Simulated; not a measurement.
Values are calculated unless marked as measured or tabulated.
Isoelectronic series with 20 electrons, each ion in its NIST ground configuration. Level of theory: Dirac Kohn-Sham, LDA (Slater exchange, Perdew-Wang correlation), spin-unpolarised, spherical densities, finite nucleus; open shells fill j = l - 1/2 first; Fermi nuclear charge, rms radius of each element as measured or else 0.836 A^(1/3) + 0.57 fm (a radial shooting solver on a logarithmic mesh with Libxc functionals). Total energies (hartree) and mean radii <r> (bohr) (* marks an orbital that is empty in some or all of the ions):

ion    configuration  E (hartree)  4s1/2*   3p3/2
Ca          [Ar] 4s2   -678.69488   3.973   1.277
Ni8+        [Ar] 3d2  -1495.99311   1.544  0.7038
Kr16+       [Ar] 3d2  -2656.81816  0.9891  0.4806
Ru24+       [Ar] 3d2  -4171.40770  0.7306  0.3652
Te32+       [Ar] 3d2  -6055.21730  0.5779  0.2942
Nd40+       [Ar] 3d2   -8329.0508  0.4761  0.2459
Er48+       [Ar] 3d2  -11020.3912  0.4028  0.2109
Os56+       [Ar] 3d2  -14165.8873  0.3472  0.1843
Po64+       [Ar] 3d2  -17814.6163  0.3031  0.1633
U72+        [Ar] 3d2  -22033.2075  0.2671  0.1462
Fm80+       [Ar] 3d2  -26918.1103  0.2367  0.1321
Hs88+       [Ar] 3d2  -32607.1431  0.2105  0.1203

Cost: 12 timed runs behind this took 0.07 to 0.08 s of wall time each (median 0.07 s), on one thread (processor not recorded).
